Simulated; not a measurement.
Reactions of `C[C](F)(Cl)[SnH3]`.

Gas-phase electronic energies from the program, PBE0-D4/def2-TZVP geometries. CBS: MP2 limit from def2 TZ/QZ plus the TZ coupled-cluster correction, frozen cores. This one scheme is used for every species. Functionals use def2-TZVPP. Elements past krypton have def2 core potentials. For Ge, Sn outer-core shells are correlated without core-valence functions, which leaves a few kJ/mol of doubt a bond. Scalar relativity is left out up to krypton. Each species was taken in one conformer, which may not be the lowest.

```json
{"reaction": "`C[C](F)(Cl)[SnH3]` + HCl → `[Cl][SnH3]` + `CC(F)Cl`", "PBE-D4 (kJ/mol)": "-122", "PBE0-D4 (kJ/mol)": "-131", "ωB97X-V (kJ/mol)": "-133", "HF/CBS(def2) (kJ/mol)": "-169"}
{"reaction": "`C[C](F)(Cl)[SnH3]` + CH₃OH → `COC(C)(F)Cl` + `[SnH4]`", "PBE-D4 (kJ/mol)": "-3", "PBE0-D4 (kJ/mol)": "-8", "ωB97X-V (kJ/mol)": "-14", "HF/CBS(def2) (kJ/mol)": "-22"}
{"reaction": "`C[C](F)(Cl)[SnH3]` → `C[CH2][SnH]([F])[Cl]`", "PBE-D4 (kJ/mol)": "-287", "PBE0-D4 (kJ/mol)": "-294", "ωB97X-V (kJ/mol)": "-296", "HF/CBS(def2) (kJ/mol)": "-326"}
{"reaction": "`C[C](F)(Cl)[SnH3]` + `CNCF` → `CN[CH2][SnH3]` + `CC(F)(F)Cl`", "PBE-D4 (kJ/mol)": "-7", "PBE0-D4 (kJ/mol)": "-12", "ωB97X-V (kJ/mol)": "-10", "HF/CBS(def2) (kJ/mol)": "-16"}
{"reaction": "`C[C](F)(Cl)[SnH3]` + HCl → `CC(F)(Cl)Cl` + `[SnH4]`", "PBE-D4 (kJ/mol)": "23", "PBE0-D4 (kJ/mol)": "23", "ωB97X-V (kJ/mol)": "22", "HF/CBS(def2) (kJ/mol)": "19"}
{"reaction": "`C[C](F)(Cl)[SnH3]` + `Cl[SiH2][O][GeH3]` → `Cl[SiH2][O][SnH3]` + `C[C](F)(Cl)[GeH3]`", "PBE-D4 (kJ/mol)": "-9", "PBE0-D4 (kJ/mol)": "-8", "ωB97X-V (kJ/mol)": "-10", "HF/CBS(def2) (kJ/mol)": "-7"}
{"reaction": "`C[C](F)(Cl)[SnH3]` + `C#CCC` → `C#C[CH](C)[SnH3]` + `CC(F)Cl`", "PBE-D4 (kJ/mol)": "-17", "PBE0-D4 (kJ/mol)": "-20", "ωB97X-V (kJ/mol)": "-16", "HF/CBS(def2) (kJ/mol)": "-23"}
{"reaction": "`C[C](F)(Cl)[SnH3]` + H–F → `[F][SnH3]` + `CC(F)Cl`", "PBE-D4 (kJ/mol)": "-88", "PBE0-D4 (kJ/mol)": "-90", "ωB97X-V (kJ/mol)": "-101", "HF/CBS(def2) (kJ/mol)": "-133"}
{"reaction": "`C[C](F)(Cl)[SnH3]` + `COCC=N` → `N=C[CH2][SnH3]` + `COC(C)(F)Cl`", "PBE-D4 (kJ/mol)": "-67", "PBE0-D4 (kJ/mol)": "-72", "ωB97X-V (kJ/mol)": "-70", "HF/CBS(def2) (kJ/mol)": "-74"}
{"reaction": "`C[C](F)(Cl)[SnH3]` → `[CH3][SnH]([F])[CH2]Cl`", "PBE-D4 (kJ/mol)": "-154", "PBE0-D4 (kJ/mol)": "-157", "ωB97X-V (kJ/mol)": "-160", "HF/CBS(def2) (kJ/mol)": "-176"}
```

Question: Give the CCSD(T)/CBS values in the same order. (Estimate.)

Answer: the program gave: -126, 3, -312, -9, 35, -13, -19, -86, -70, -177 kJ/mol.

Largest T1 diagnostic: 0.014, for `[F][SnH3]`.

Wall-clock times of runs on species here (2 to 13 atoms): PBE-D4/def2-TZVPP single point (22 runs), 0.2 to 6.5 s each on 2 to 4 threads, plus one NVIDIA H100 GPU for one of the runs; wB97X-V/def2-TZVPP single point (22 runs), 0.4 to 18 s each on 2 to 4 threads, plus one NVIDIA H100 GPU for one of the runs; CCSD(T)/def2-TZVPP single point (22 runs), 0.25 s to 7.7 min each on 2 to 4 threads, plus one NVIDIA H100 GPU for 6 of the runs; PBE0-D4/def2-TZVP vibrational analysis (13 runs), 1.2 s to 8.4 min each on 2 to 4 threads. They ran on various AMD EPYC, Arm Neoverse and Intel Xeon processors (where recorded). Some hosts and some GPUs were shared with other jobs. The program was a development build.
